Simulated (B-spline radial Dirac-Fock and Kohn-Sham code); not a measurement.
# How the binding energies of Pu²²⁺ add up

System: the Pu²²⁺ ion, configuration 1s2 2s2 2p6 3s2 3p6 3d10 4s2 4p6 4d10 4f14 5s2 5p6 5d4; nuclear rms radius 5.8948 fm (A = 244).

Method: Dirac-Fock energy differences between relaxed states, corrected for Breit and QED terms. Computed with a radial atomic solver. Electron correlation is not included. Energies are counted from the vacuum level.

All terms are in eV, carry their sign (relaxation lowers the binding energy) and add up to the binding energy; ⟨r⟩ is the mean radius of the orbital in the initial state.

```tsv
subshell	−ε (Koopmans)	relaxation	Breit	self-energy	vacuum polarisation	binding energy	⟨r⟩ (bohr)
1s	123206.1	-95.11	-517.67	-372.67	95.98	122316.7	0.013
2s	23811.2	-52.62	-65.08	-61.82	15.40	23647.1	0.055
2p1/2	22971.1	-58.55	-107.55	-6.06	1.95	22800.9	0.044
2p3/2	18704.8	-52.11	-56.54	-5.71	-0.45	18590.0	0.055
3s	6517.2	-25.74	-13.13	-14.55	3.62	?	0.142
3p1/2	6135.5	-27.34	-22.02	-1.81	0.51	6084.9	0.134
3p3/2	5135.9	-23.91	-10.85	-1.53	-0.14	5099.5	0.152
3d3/2	4537.7	-27.57	-9.69	0.90	-0.16	4501.1	0.131
3d5/2	4338.7	-26.44	-6.45	0.40	-0.15	4306.1	0.137
4s	2093.8	-7.93	-3.21	-3.93	0.98	2079.7	0.308
4p1/2	1919.1	-8.11	-5.40	-0.42	0.13	1905.3	0.306
4p3/2	1650.6	-6.55	-2.36	-0.35	-0.05	1641.3	0.341
4d3/2	1371.8	-6.94	-1.81	0.27	-0.05	1363.3	0.337
4d5/2	1322.2	-6.48	-1.02	0.15	-0.05	1314.8	0.347
4f5/2	956.6	-7.31	-0.23	0.24	-0.04	949.2	0.332
4f7/2	943.5	-7.06	0.12	0.19	-0.04	936.7	0.338
5s	836.3	-1.16	-0.90	-1.09	0.27	833.4	0.621
5p1/2	759.9	-1.14	-1.42	-0.10	0.03	757.2	0.637
5p3/2	686.4	-0.87	-0.61	-0.08	-0.02	684.9	0.697
5d	568.4	-0.70	-0.29	0.06	-0.01	567.5	0.757
```

Task: Which binding energy belongs in the row of 3s?

Result: 6467.4 eV, the sum of the terms in that row (to rounding).

For the deepest level, K (1s), the Breit terms make up -0.423 % of the binding energy, QED -0.226 % and orbital relaxation -0.078 %.

Going to the tabulated ground configuration of the next ion removes an electron from O4,5 (5d), computed at 567.5 eV. NIST lists 575 ± 4 eV as the ionisation energy of this species (theoretical), +7.53 eV from the computed value. Where a p, d or f shell is open in either ion the computed value averages over both j values and all terms, while the table refers to the lowest levels; that difference holds spin-orbit splitting (largest in heavy or highly charged ions), term energies where several electrons share open shells, and correlation, and it can reach 10 % or more.
